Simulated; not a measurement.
A set of 12 reactions (redistribution), with CCSD(T)/CBS values in kJ/mol:

| reaction | ΔE |
| --- | --- |
| `[AlH2][SiH2][SiH3]` + `C[AsH][SiH3]` → `C[AsH][AlH2]` + `[SiH3][SiH2][SiH3]` | -19.2 |
| `CC[Si](N)(N)Cl` + `BC(=C)Br` → `N[Si](N)(Cl)Br` + `BC(=C)CC` | -117.3 |
| `Cl[SiH]1CC1` + `[AlH2][SiH2]C[SiH3]` → `[SiH3]C[SiH]1CC1` + `[AlH2][SiH2]Cl` | 7.0 |
| `[CH3][Al]([SH])[Br]` + `Br[SiH]1CCO1` → `[CH3][Al]([Br])[Br]` + `S[SiH]1CCO1` | -9.8 |
| `OB(S)[SiH2]Cl` + `[CH3][GeH2][Cl]` → `[CH3][GeH2][SiH2]Cl` + `OB(S)Cl` | -40.1 |
| `[SiH3]O[SiH](S)Cl` + `CC[Si]F` → `CC[SiH](Cl)O[SiH3]` + `F[Si]S` | -59.6 |
| `C[SiH2][O][GeH3]` + `[OH][MgH]` → `[SiH3][O][GeH3]` + `C[O][MgH]` | 109.7 |
| `[OH][GeH2][NH][SiH](O)Cl` + `CS[SiH2]O` → `C[S][GeH2][OH]` + `O[SiH2]N[SiH](O)Cl` | -17.0 |
| `[CH3][In]([CH3])[OH]` + `[SiH3][BH][GaH2]` → `[CH3][In]([OH])[GaH2]` + `CB[SiH3]` | -80.1 |
| `[SiH3][O][GaH2]` + `BC[SiH2]Cl` → `Cl[SiH2][CH2][GaH2]` + `BO[SiH3]` | -52.5 |
| `[Cl][Sn][Cl]` + `FC(F)(F)C1=CC(C(F)(F)F)=[O+][Al-]([F])([F])[O]1` → `FC(F)(F)C1=CC(C(F)(F)F)=[O+][Sn-]([Cl])[O]1` + `[F][Al]([F])[Cl]` | 77.1 |
| `O[Si](O)(F)[SeH]` + `OCC[SiH2]Cl` → `O[Si](O)(F)C[SiH2]Cl` + `OC[SeH]` | 35.8 |

Computed with an electronic-structure code on PBE0-D4/def2-TZVP structures; ΔE is electronic, products minus reactants. CCSD(T)/CBS adds triple-zeta CCSD(T) − MP2 to the extrapolated MP2 energy (def2 sets, frozen cores). This one scheme is used for every species. Functionals use def2-TZVPP. B3LYP here is the variant with VWN-RPA as its local correlation; programs differ in this. def2 core potentials past Kr. For As, Br, Ga, Ge, In, Mg, Se, Sn outer-core shells are correlated without core-valence functions, which leaves a few kJ/mol of doubt a bond. Scalar relativity is left out up to krypton. Each species was taken in one conformer, which may not be the lowest. Close contacts that the SMILES don't draw, and that count in the energies: Ga···Cl 2.78 Å in `Cl[SiH2][CH2][GaH2]`.

Give the mean, mean absolute and largest difference (level minus CCSD(T)/CBS, kJ/mol) for: r2SCAN-D4, ωB97X-V, ωB97M-V, B2PLYP, PBE, PBE0, B3LYP, HF/def2-TZVPP, MP2/def2-TZVPP, SCS-MP2/def2-TZVPP, CCSD(T)/def2-TZVPP, HF/def2-QZVPP, MP2/def2-QZVPP, HF/CBS(def2). (Estimate.)

The program gave:
```tsv
level	mean	mean absolute	largest
r2SCAN-D4	0.5	4.0	12.7
ωB97X-V	0.6	2.7	7.5
ωB97M-V	-0.3	2.6	8.3
B2PLYP	-0.5	4.3	10.2
PBE	0.6	4.6	11.5
PBE0	0.7	3.9	17.7
B3LYP	-0.6	6.7	19.3
HF/def2-TZVPP	-0.8	12.3	30.0
MP2/def2-TZVPP	-0.3	1.5	3.0
SCS-MP2/def2-TZVPP	-0.2	2.5	6.9
CCSD(T)/def2-TZVPP	0.5	2.1	5.2
HF/def2-QZVPP	-0.6	12.7	30.5
MP2/def2-QZVPP	-0.5	1.8	5.3
HF/CBS(def2)	-0.6	12.8	30.6
```

The largest T1 diagnostic in the set is 0.016, for `FC(F)(F)C1=CC(C(F)(F)F)=[O+][Sn-]([Cl])[O]1` (customary mark 0.02).

CCSD(T)/CBS is a level of theory with its own doubt, and the functionals carry their triple-zeta basis error, so these figures describe this set and don't rank the functionals.

Wall times of runs on species here (3 to 17 atoms): PBE0-D4/def2-TZVPP single point (48 runs), 0.4 to 6 s each on 2 to 11 threads, plus one NVIDIA H100 GPU for 7 of the runs; B97M-V/def2-TZVPP single point (34 runs), 1.4 to 16 s each on 2 to 11 threads, plus one NVIDIA H100 GPU for 3 of the runs; CCSD(T)/def2-QZVPP single point (3 runs), 2.4 to 37 s each on 2 to 4 threads, plus one NVIDIA H100 GPU for one of the runs; wB97M-V/def2-TZVPP single point (48 runs), 1.7 to 22 s each on 2 to 11 threads, plus one NVIDIA H100 GPU for 7 of the runs; PBE0-D4/def2-TZVP relaxation (48 runs), 4.4 s to 5.6 min each on 2 to 11 threads, plus one NVIDIA H100 GPU for 8 of the runs; PBE0-D4/def2-TZVP vibrational analysis (33 runs), 4.2 s to 5.3 min each on 2 to 11 threads, plus one NVIDIA H100 GPU for 3 of the runs. They ran on various AMD EPYC, Arm Neoverse and Intel Xeon processors (where recorded). Some hosts and some GPUs were shared, and the program was a development build.
